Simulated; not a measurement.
```yaml
crystal:
  periodic: [false, false, false]
  atoms:
    - {symbol: C, position_ang: [1.859116, 0.578573, -1.745061]}
    - {symbol: C, position_ang: [0.919323, 0.022826, -0.720459]}
    - {symbol: C, position_ang: [1.110385, -1.248168, -0.187169]}
    - {symbol: C, position_ang: [0.213163, -1.716717, 0.755053]}
    - {symbol: C, position_ang: [-0.842486, -0.908721, 1.135930]}
    - {symbol: C, position_ang: [-0.965382, 0.350525, 0.556675]}
    - {symbol: C, position_ang: [-2.088176, 1.266575, 0.933588]}
    - {symbol: N, position_ang: [-0.098935, 0.798701, -0.350944]}
    - {symbol: H, position_ang: [2.882435, 0.614069, -1.361820]}
    - {symbol: H, position_ang: [1.549936, 1.585874, -2.019097]}
    - {symbol: H, position_ang: [1.871292, -0.043396, -2.644334]}
    - {symbol: H, position_ang: [1.949550, -1.854048, -0.509312]}
    - {symbol: H, position_ang: [0.335564, -2.703182, 1.188798]}
    - {symbol: H, position_ang: [-1.564887, -1.243211, 1.871674]}
    - {symbol: H, position_ang: [-2.013377, 2.192377, 0.365577]}
    - {symbol: H, position_ang: [-3.057791, 0.804061, 0.730301]}
    - {symbol: H, position_ang: [-2.059721, 1.503863, 2.000588]}
basis:
  gaussian: {orbitals: x2c-TZVPPall}
total_charge: -1
magnetization: {spin_polarized: false, initial_magnetization: 1}
hamiltonian: {xc: {name: PBEsol}, dispersion: d4}
accuracy: high
output: {forces: true}
```

```sh
$ dft run in.yaml --threads 2 --pin off --events-out ev --progress --plain --max-ram 32768MiB --backend cuda --devices 0, --max-vram 18GiB
```

Shortened log:

```
Functional definition: PBEsol
6770 factors; integrals over basis functions are off by at most 1.8e-7 eV
mean field evaluation 1: about -8834.7727 eV, gradient 8.5e1 eV
mean field evaluation 2: about -8834.7656 eV, gradient 8.5e1 eV
mean field evaluation 4: about -8849.6803 eV, gradient 3.3e1 eV
mean field evaluation 8: about -8852.3231 eV, gradient 7.6e0 eV
mean field evaluation 16: about -8852.4717 eV, gradient 7.9e-2 eV
mean field evaluation 32: about -8852.4751 eV, gradient 2.1e-8 eV
mean field -8852.47511667 eV, -325.3224601144 hartree, gradient 2.1e-8 eV, S^2 0.750000; 10 other end points of the search recorded, 0 dependent functions left out
reference -8852.47512169 eV, -325.3224602988 hartree; 30, 29 occupied and 344, 345 virtual orbitals, 6770 factors
Total energy: -8852.64543075 eV, -325.3287190413 hartree
Relativity: scalar
Atom 0 at     1.859116     0.578573    -1.745061 Å, force    -0.409852    -0.394967     0.524171 eV/Å
Atom 1 at     0.919323     0.022826    -0.720459 Å, force     1.870273    -0.582623    -1.094347 eV/Å
Atom 2 at     1.110385    -1.248168    -0.187169 Å, force    -0.413956    -0.320984     0.489387 eV/Å
Atom 3 at     0.213163    -1.716717     0.755053 Å, force     1.894536    -1.374386    -0.727243 eV/Å
Atom 4 at    -0.842486    -0.908721     1.135930 Å, force    -1.862487     0.818436     0.997836 eV/Å
Atom 5 at    -0.965382     0.350525     0.556675 Å, force     0.458801     0.430206    -0.586240 eV/Å
Atom 6 at    -2.088176     1.266575     0.933588 Å, force     0.296636    -0.107623    -0.165127 eV/Å
Atom 7 at    -0.098935     0.798701    -0.350944 Å, force    -2.334629     1.873861     0.784241 eV/Å
Atom 8 at     2.882435     0.614069    -1.361820 Å, force     0.672208     0.120486     0.034930 eV/Å
Atom 9 at     1.549936     1.585874    -2.019097 Å, force    -0.130046     0.390374    -0.095941 eV/Å
Atom 10 at     1.871292    -0.043396    -2.644334 Å, force     0.152407    -0.217860    -0.651096 eV/Å
Atom 11 at     1.949550    -1.854048    -0.509312 Å, force     0.379789    -0.306045    -0.127957 eV/Å
Atom 12 at     0.335564    -2.703182     1.188798 Å, force     0.105470    -0.404916     0.138146 eV/Å
Atom 13 at    -1.564887    -1.243211     1.871674 Å, force    -0.328527    -0.083936     0.295799 eV/Å
Atom 14 at    -2.013377     2.192377     0.365577 Å, force     0.078178     0.328679    -0.242248 eV/Å
Atom 15 at    -3.057791     0.804061     0.730301 Å, force    -0.416956    -0.227641    -0.045517 eV/Å
Atom 16 at    -2.059721     1.503863     2.000588 Å, force    -0.011846     0.058939     0.471208 eV/Å
Dipole moment:    -0.031549     0.000517     0.025948 e Å
```

Run time 64 s (2 threads of an AMD EPYC 7R13 on a shared host and a share of an NVIDIA H100 80 GB); peak host memory 1.7 GiB.
